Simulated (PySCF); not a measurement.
[Cr(NCH)4]3+: Cr(III) (d3), charge +3. The structure is a model geometry with rigid ligands and bond lengths from ionic radii, not a minimum; coordination tetrahedral, point group Td, metal–donor distances 1.92 Å.

Method (PySCF 2.14, density fitting): CASSCF(3,5) with orbitals averaged over all microstates of the shell, strongly contracted NEVPT2 on the averaged canonical orbitals; basis x2c-TZVPall on the metal, x2c-SVPall elsewhere; spin-free X2C; gas phase; spin-orbit coupling by state interaction with the mean-field operator over all roots.

CASSCF energies above the lowest CASSCF root:

```tsv
state	CASSCF / cm⁻¹
4T1	0
4T2	7616
2E	10044
4A2	16103
2T1	16399
2T2	17314
4T1	21034
2A1	21856
2T1	21864
2T2	25604
2T1	26784
2E	27600
2T2	31687
2T1	32122
2E	33853
2T2	39968
2A2	41165
2T1	41752
2E	61590
2T2	62436
```

**Question.** How does dynamic correlation (SC-NEVPT2) move these states?

**Answer.** 
| state | NEVPT2 / cm⁻¹ | shift / cm⁻¹ |
| --- | --- | --- |
| 4T1 | 0 | 0 |
| 4T2 | 8818 | +1202 |
| 2E | 6932 | -3112 |
| 4A2 | 18612 | +2509 |
| 2T1 | 14873 | -1526 |
| 2T2 | 15487 | -1827 |
| 4T1 | 18994 | -2040 |
| 2A1 | 21512 | -343 |
| 2T1 | 19539 | -2325 |
| 2T2 | 24534 | -1070 |
| 2T1 | 26070 | -715 |
| 2E | 26334 | -1266 |
| 2T2 | 29800 | -1886 |
| 2T1 | 31858 | -263 |
| 2E | 33396 | -457 |
| 2T2 | 35060 | -4908 |
| 2A2 | 37074 | -4090 |
| 2T1 | 38343 | -3409 |
| 2E | 53425 | -8165 |
| 2T2 | 54958 | -7478 |

The geometry is a model, and the complex may not exist in this form. The ground state is orbitally degenerate in this regular structure, which would distort (Jahn–Teller). NEVPT2 lifts 4T2 from 7616 to 8818 cm⁻¹; on the d shell alone such lifts tend to overshoot. NEVPT2 on the d shell alone tends to put d–d bands too high for such charged or covalently bound ions.

Run time: the PySCF run behind this (13 atoms in its input) took 15 s on one thread of Arm Neoverse V2, with a peak memory of 0.44 GiB. The host was shared with other jobs.
